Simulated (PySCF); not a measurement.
Species: fac-Mo(dien)(CO)3, C7H13MoN3O3 (singlet state).
Bonds: Mo1–N2, Mo1–N5, Mo1–N8, Mo1–C22, Mo1–C24, Mo1–C26, N2–C3, C3–C4, C4–N5, N5–C6, C6–C7, C7–N8, C22–O23, C24–O25, C26–O27. Hydrogens: H9, H10 on N2; H11, H12 on C3; H13, H14 on C4; H15 on N5; H16, H17 on C6; H18, H19 on C7; H20, H21 on N8.

Method: PBE0-D3(BJ)/def2-SVP geometry optimisation, gas phase, def2 core potentials past Kr in PySCF 2.14.0; density fitting, grid level 1; the optimiser is geomeTRIC in internal coordinates, started from a GFN2-xTB structure with every atom displaced at random (about 0.03 Å).

Step 1: E = -19907.6441 eV
```
atom  x, y, z in Å  |  force x, y, z in eV/Å
Mo1    -1.0706   -0.5098   -0.4661   -1.082   0.255  -0.259
N2     -0.6755    1.8647   -0.5512   -0.147  -0.148   0.007
C3      0.5585    1.9919   -1.3063    1.081  -0.528   0.434
C4      1.6826    1.1933   -0.5728   -1.834  -0.133  -0.309
N5      1.2044   -0.1483   -0.1416    0.582   0.015   0.140
C6      1.6397   -0.5243    1.2250   -0.097  -0.064  -0.073
C7      0.5546   -1.2663    1.9973   -0.193   0.226  -0.143
N8     -0.7219   -0.5519    1.8338    0.060  -0.032   0.234
H9     -0.5966    2.3748    0.3282   -0.057  -0.023   0.091
H10    -1.4553    2.2898   -1.0502   -0.015  -0.117  -0.039
H11     0.4141    1.5684   -2.3076   -0.130   0.081  -0.073
H12     0.9307    3.0335   -1.3972   -0.169  -0.050  -0.122
H13     1.8834    1.7528    0.3469    0.556   0.103   0.011
H14     2.5425    1.1124   -1.2394    0.480   0.178   0.114
H15     1.5184   -0.8589   -0.8032   -0.026   0.075   0.036
H16     2.5725   -1.1166    1.2187   -0.074  -0.008  -0.029
H17     1.8817    0.3986    1.7745   -0.025   0.090  -0.035
H18     0.8681   -1.3683    3.0536   -0.008  -0.005  -0.025
H19     0.4109   -2.2714    1.5807    0.019  -0.069   0.022
H20    -0.7494    0.3044    2.3904    0.174   0.072  -0.107
H21    -1.5090   -1.0973    2.1779    0.045  -0.229  -0.047
C22    -1.1562   -0.5431   -2.3937    0.010   0.030   0.057
O23    -1.2275   -0.5450   -3.5600    0.057  -0.023  -0.031
C24    -3.0400   -0.5154   -0.5303    3.354  -0.106   0.222
O25    -4.1774   -0.5502   -0.5702   -2.768   0.029  -0.118
C26    -1.1949   -2.4388   -0.5011    0.219  -1.247   0.033
O27    -1.2404   -3.6245   -0.5156   -0.013   1.627   0.008
```

Step 2: E = -19907.8066 eV
```
atom  x, y, z in Å  |  force x, y, z in eV/Å
Mo1    -1.0930   -0.4819   -0.4661    0.091   0.369   0.070
N2     -0.6870    1.8395   -0.5561   -0.092  -0.090  -0.068
C3      0.5648    1.9510   -1.2997    0.006   0.026  -0.166
C4      1.6573    1.1881   -0.5752   -0.151  -0.247   0.050
N5      1.2059   -0.1446   -0.1351    0.299  -0.204  -0.002
C6      1.6328   -0.5188    1.2258   -0.065   0.015  -0.062
C7      0.5489   -1.2650    1.9898   -0.028   0.057  -0.068
N8     -0.7295   -0.5641    1.8418    0.174   0.045   0.046
H9     -0.6254    2.3507    0.3212   -0.020   0.071   0.151
H10    -1.4664    2.2489   -1.0710    0.081  -0.085  -0.023
H11     0.4009    1.5248   -2.3023   -0.010   0.070   0.080
H12     0.9069    2.9943   -1.4226   -0.028   0.077  -0.070
H13     1.9194    1.7494    0.3363    0.192   0.049  -0.092
H14     2.5506    1.1145   -1.2216    0.003   0.147   0.175
H15     1.5199   -0.8523   -0.7986   -0.054   0.039   0.034
H16     2.5642   -1.1115    1.2187   -0.024   0.001   0.021
H17     1.8678    0.4113    1.7676   -0.006   0.023   0.021
H18     0.8685   -1.3708    3.0431   -0.007  -0.022   0.016
H19     0.4164   -2.2728    1.5735    0.016  -0.033   0.015
H20    -0.7414    0.2909    2.3990    0.006   0.045  -0.038
H21    -1.4972   -1.1345    2.1825   -0.097  -0.108   0.030
C22    -1.1529   -0.5047   -2.3907   -0.117  -0.061   0.020
O23    -1.1968   -0.5058   -3.5581    0.067  -0.003  -0.074
C24    -3.0161   -0.4998   -0.5210    0.611  -0.090  -0.036
O25    -4.1736   -0.5146   -0.5640   -0.845   0.043   0.015
C26    -1.1778   -2.4028   -0.4926    0.003   0.531  -0.037
O27    -1.2199   -3.5647   -0.5041   -0.004  -0.664  -0.004
```

Q: Estimate the geometry and energy of step 3. (The exact step hangs on the optimiser's Hessian estimate; all steps are aligned on step 2, rigid shifts and turns removed.)

A: E = -19907.8299 eV, largest force 0.153 eV/Å
```
atom  x, y, z in Å  |  force x, y, z in eV/Å
Mo1    -1.1002   -0.4747   -0.4704   -0.143   0.050  -0.017
N2     -0.6914    1.8308   -0.5542    0.042  -0.007   0.088
C3      0.5645    1.9492   -1.2961   -0.039   0.073  -0.052
C4      1.6613    1.1860   -0.5707   -0.017  -0.104  -0.006
N5      1.2196   -0.1513   -0.1341    0.134  -0.010  -0.041
C6      1.6366   -0.5214    1.2277   -0.037   0.042  -0.012
C7      0.5497   -1.2633    1.9875    0.006  -0.002   0.003
N8     -0.7251   -0.5600    1.8404    0.012  -0.062   0.021
H9     -0.6400    2.3430    0.3285   -0.023  -0.008  -0.042
H10    -1.4681    2.2308   -1.0774    0.018  -0.032  -0.027
H11     0.3951    1.5278   -2.2978    0.023  -0.004   0.035
H12     0.8901    2.9985   -1.4285    0.019   0.001   0.004
H13     1.9457    1.7511    0.3328    0.018   0.009  -0.038
H14     2.5647    1.1330   -1.2054   -0.065   0.040   0.059
H15     1.5303   -0.8581   -0.7977   -0.019   0.012  -0.009
H16     2.5657   -1.1164    1.2302    0.008   0.002   0.013
H17     1.8678    0.4114    1.7686   -0.002  -0.012   0.005
H18     0.8665   -1.3689    3.0421    0.002  -0.019   0.008
H19     0.4193   -2.2744    1.5761   -0.008   0.003   0.002
H20    -0.7319    0.2996    2.3910   -0.021   0.005  -0.017
H21    -1.4932   -1.1352    2.1836    0.012   0.046  -0.017
C22    -1.1622   -0.5103   -2.3978   -0.029   0.010   0.014
O23    -1.1912   -0.5206   -3.5662    0.028  -0.019   0.014
C24    -3.0339   -0.4924   -0.5215    0.089   0.000  -0.001
O25    -4.1994   -0.4919   -0.5537    0.000   0.004   0.019
C26    -1.1780   -2.4007   -0.5014   -0.035   0.119   0.008
O27    -1.2149   -3.5674   -0.5153    0.025  -0.138  -0.011
```

The energy changes by -0.0234 eV. The first-order estimate −F·Δx gives -0.0407 eV and the mean of the old and new forces, exact on a quadratic surface, -0.0225 eV. The step makes an angle of 71° with the force vector and moves no atom by more than 0.036 Å.

What follows is the cost of the whole optimisation. The run took 5.3 min wall, 12 min CPU on Intel Xeon 6975P-C, 2 threads, on a shared host, and the process peaked at 2.1 GiB of memory.
